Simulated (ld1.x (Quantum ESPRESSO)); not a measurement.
## Cutoff test, Tl, TM

thallium (Tl), norm-conserving Troullier–Martins (Kleinman–Bylander form), made with ld1.x (Quantum ESPRESSO) 7.5 (BLYP, scalar-relativistic). Core [Xe] 4f14 5d10, reference 6s2 6p1. Waves: 6p (bound): rc 3.00 bohr; 6d channel at -0.1 Ry: rc 2.35 bohr; 6s (bound): rc 2.25 bohr. Local part: the s channel. Core correction: a·sin(br)/r model core inside 2.35 bohr.

The pseudo-atom Hamiltonian at the reference potential is diagonalised in spherical Bessel functions j_l(qr) that vanish at 20 bohr, with q² up to the cutoff. All-electron valence levels (Ry): 6p -0.1726, 6s -0.6969.

Problem. How do the lowest levels (Ry) of each channel move with the cutoff, and are there ghosts?

Solution.

| cutoff (Ry) | p #1 | p #2 | d #1 | d #2 | s #1 | s #2 | f #1 | f #2 | Σ f·Δε (mRy) |
| --- | --- | --- | --- | --- | --- | --- | --- | --- | --- |
| 8 | -0.1715 | 0.0207 | 0.0355 | 0.1109 | -0.6839 | -0.0318 | 0.0918 | 0.2167 | 27.2 |
| 12 | -0.1724 | 0.0206 | 0.0353 | 0.1104 | -0.6885 | -0.0323 | 0.0918 | 0.2167 | 17.1 |
| 18 | -0.1726 | 0.0206 | 0.0350 | 0.1094 | -0.6929 | -0.0325 | 0.0918 | 0.2167 | 8.2 |
| 21 | -0.1726 | 0.0206 | 0.0350 | 0.1091 | -0.6950 | -0.0326 | 0.0918 | 0.2167 | 3.9 |
| 30 | -0.1726 | 0.0206 | 0.0349 | 0.1087 | -0.6966 | -0.0328 | 0.0918 | 0.2167 | 0.7 |
| 40 | -0.1726 | 0.0206 | 0.0347 | 0.1081 | -0.6968 | -0.0328 | 0.0918 | 0.2167 | 0.4 |
| 400 | -0.1726 | 0.0206 | -1.3825 | 0.0400 | -0.6969 | -0.0328 | 0.0918 | 0.2167 | 0.0 |

Result: ghost state, extra bound levels that the all-electron valence spectrum of the same l lacks: d at -18.8 eV (a true bound ghost makes a file unfit for plane-wave use); 10 mRy is reached at 18 Ry and 1 mRy at 30 Ry.

Its largest configuration-test error is -302 meV.

Run time: the calculation behind this took 2.6 s of wall time on one thread (processor not recorded).
